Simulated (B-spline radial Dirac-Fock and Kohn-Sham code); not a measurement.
The computed values come from a radial finite-basis atomic code: Dirac-Fock densities.

Question: This computed X-ray form factor belongs to an atom or ion in its tabulated ground configuration. Which?

```
sin θ/λ (Å⁻¹)      f₀
         0.04  19.997
         0.08  19.989
         0.13  19.970
         0.17  19.948
         0.26  19.879
         0.33  19.806
         0.66  19.242
         2.09  14.068
         5.26   6.082
```

Answer: Np⁷³⁺, with 20 electrons in [Ar] 3d2. f₀ tends to the number of electrons as s goes to zero, which the first rows give only roughly, and the rate of fall reflects the nuclear charge, 93.

Question: This computed X-ray form factor belongs to an atom or ion in its tabulated ground configuration. Which?

```
sin θ/λ (Å⁻¹)      f₀
          0.5  22.012
          0.9  15.882
            1  14.423
          1.1  13.072
          1.4   9.818
            2   6.477
          2.5   5.309
            3   4.491
          3.5   3.745
```

Answer: Pd²⁰⁺, with 26 electrons in [Ar] 3d8. f₀ tends to the number of electrons as s goes to zero, which the first rows give only roughly, and the rate of fall reflects the nuclear charge, 46.

Question: This computed X-ray form factor belongs to an atom or ion in its tabulated ground configuration. Which?

| sin θ/λ (Å⁻¹) | f₀ |
| --- | --- |
| 0.07 | 14.996 |
| 0.08 | 14.995 |
| 0.26 | 14.944 |
| 0.51 | 14.785 |
| 0.64 | 14.664 |
| 0.8 | 14.481 |
| 1 | 14.204 |
| 2.49 | 11.131 |
| 4.91 | 6.933 |

Answer: Es⁸⁴⁺, with 15 electrons in [Ne] 3s2 3p3. f₀ tends to the number of electrons as s goes to zero, which the first rows give only roughly, and the rate of fall reflects the nuclear charge, 99.

Question: This computed X-ray form factor belongs to an atom or ion in its tabulated ground configuration. Which?

| sin θ/λ (Å⁻¹) | f₀ |
| --- | --- |
| 0.08 | 53.319 |
| 0.09 | 53.142 |
| 0.17 | 51.067 |
| 0.25 | 48.067 |
| 0.45 | 38.913 |
| 1.01 | 21.119 |
| 1.5 | 15.487 |
| 1.83 | 13.064 |
| 2.72 | 7.826 |

Answer: Tb¹¹⁺, with 54 electrons in [Kr] 4d10 4f6 5s2. f₀ tends to the number of electrons as s goes to zero, which the first rows give only roughly, and the rate of fall reflects the nuclear charge, 65.
